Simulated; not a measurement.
Reactions of C3H10OSi, SMILES `CC(C)O[SiH3]`.

Calculated with an electronic-structure code (gas phase, PBE0-D4/def2-TZVP geometries, no zero-point term in ΔE). CCSD(T)/CBS is the MP2 limit (def2-TZVPP, def2-QZVPP) plus CCSD(T) − MP2 in def2-TZVPP, frozen cores. This one scheme is used for every species. Functionals use def2-TZVPP. No spin–orbit coupling; open shells (•) take unrestricted orbitals. One conformer a species, not always the lowest.

```
                                       reaction  PBE-D4 (kJ/mol)  CCSD/CBS(def2) (kJ/mol)
                `CC(C)O[SiH3]` → SiH₄ + acetone              136                      157
    `CC(C)O[SiH3]` + H₂O → `CC(O)O[SiH3]` + CH₄                4                       14
`CC(C)O[SiH3]` + `CCCN` → `CCCNC` + `CCO[SiH3]`               40                       43
       `CC(C)O[SiH3]` → `CC(C)[O]`• + `[SiH3]`•              450                      486
                 `CC(C)O[SiH3]` → `CO[SiH](C)C`              -73                      -69
```

Question: Give the CCSD(T)/CBS values in the same order. (Best estimate.)

Answer: The calculation gave: 156, 15, 44, 495, -68 kJ/mol.

Largest T1 diagnostic: 0.017, for `CC(C)[O]`•.

Wall-clock times of runs on species here (3 to 16 atoms): PBE-D4/def2-TZVPP single point (12 runs), 0.25 to 5.5 s each; CCSD(T)/def2-TZVPP single point (12 runs), 0.3 s to 17 min each. They ran on 2 to 4 threads of various AMD EPYC, Arm Neoverse and Intel Xeon processors (where recorded). Some hosts were shared, so the times are rough. The program was a development build.
